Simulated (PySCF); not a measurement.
B(H)3(AsH3) (AsBH6), SMILES B.[AsH3] (of its parts, which are bonded in the computed structure), neutral, multiplicity 1.

Geometry optimised at PBE0-D3(BJ)/def2-TZVP.

Computed with PySCF with TDA-B3LYP/def2-SVPD.

Vertical excitations; the highest root listed may be one member of a degenerate set. The molecule is in vacuum. State labels are in the subgroup Cs.

| state | symmetry | energy (eV) | λ (nm) | f | main pairs |
|---|---|---|---|---|---|
| S1 | A' | 7.09 | 175 | 0.001 | HOMO→LUMO (degenerate set) |
| S2 | A" | 7.09 | 175 | 0.001 | HOMO−1→LUMO (degenerate set) |
| S3 | A' | 7.24 | 171 | 0.049 | HOMO−2→LUMO 83 % |
| S4 | A" | 7.47 | 166 | 0.000 | HOMO→LUMO+1 50 %, HOMO−1→LUMO+2 50 % |
| S5 | A' | 7.51 | 165 | 0.000 | HOMO→LUMO+2, HOMO−1→LUMO+1, HOMO−2→LUMO+2 (degenerate set) |
| S6 | A" | 7.51 | 165 | 0.000 | HOMO−1→LUMO+2, HOMO→LUMO+1, HOMO−2→LUMO+1 (degenerate set) |
| S7 | A' | 7.78 | 159 | 0.050 | HOMO−2→LUMO+2 (degenerate set) |
| S8 | A" | 7.78 | 159 | 0.050 | HOMO−2→LUMO+1 (degenerate set) |
| S9 | A' | 7.91 | 157 | 0.052 | HOMO−2→LUMO+3 30 %, HOMO−1→LUMO+1 29 %, HOMO→LUMO+2 29 %, HOMO−2→LUMO 10 % |
| S10 | A" | 7.97 | 156 | 0.033 | HOMO−1→LUMO+3 93 % |
| T1 | A' | 6.79 | 183 | 0 | HOMO−2→LUMO 88 % |
| T2 | A" | 6.83 | 182 | 0 | HOMO−1→LUMO, HOMO−2→LUMO+1 (degenerate set) |
| T3 | A' | 6.83 | 182 | 0 | HOMO→LUMO, HOMO−2→LUMO+2 (degenerate set) |
| T4 | A' | 7.06 | 176 | 0 | HOMO−2→LUMO+2 67 %, HOMO→LUMO 30 % |
Triplets are in the Tamm–Dancoff approximation.
